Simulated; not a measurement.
All-electron atom: the silicon ion Si3+ in [He] 2s2 2p5.75 3s1 3d0.25 (fractional occupations, a model configuration). All-electron calculation, Dirac Kohn-Sham, exchange-only PBE, spin-unpolarised, spherical densities, point nucleus; open shells fill j = l - 1/2 first. Program: a radial shooting solver on a logarithmic mesh with Libxc functionals.

Unscreened Slater integrals over Kohn-Sham orbitals (cm^-1). Large and small components are both included. Empty in this configuration: 3p1/2.

integral,value
"F0(3d3/2,3d3/2)",81236
"F2(3d3/2,3d3/2)",40813
"F0(3d3/2,3s1/2)",91978
"G2(3d3/2,3s1/2)",41762
"F0(3d3/2,2p3/2)",107900
"F2(3d3/2,2p3/2)",15016
"G1(3d3/2,2p3/2)",8627.4
"G3(3d3/2,2p3/2)",4832.7
"F0(3d3/2,2p1/2)",107910
"G1(3d3/2,2p1/2)",8552.6
"F0(3d3/2,3p1/2)",88382
"G1(3d3/2,3p1/2)",55276
"F0(3s1/2,3s1/2)",108740
"F0(3s1/2,2p3/2)",143770
"G1(3s1/2,2p3/2)",11665
"F0(3s1/2,2p1/2)",143830
"G1(3s1/2,2p1/2)",11656
"F0(3s1/2,3p1/2)",103010
"G1(3s1/2,3p1/2)",68745
"F0(2p3/2,2p3/2)",381360
"F2(2p3/2,2p3/2)",175310
"F0(2p3/2,2p1/2)",382150
"G2(2p3/2,2p1/2)",175410
"F0(2p3/2,3p1/2)",132820
"G2(2p3/2,3p1/2)",10152
"F0(2p1/2,2p1/2)",382940
"F0(2p1/2,3p1/2)",132880
"G0(2p1/2,3p1/2)",10319
"F0(3p1/2,3p1/2)",98173

The run behind this took 0.11 s of wall time on one thread of Arm Neoverse N1. The host was shared with other jobs, which can slow a run.
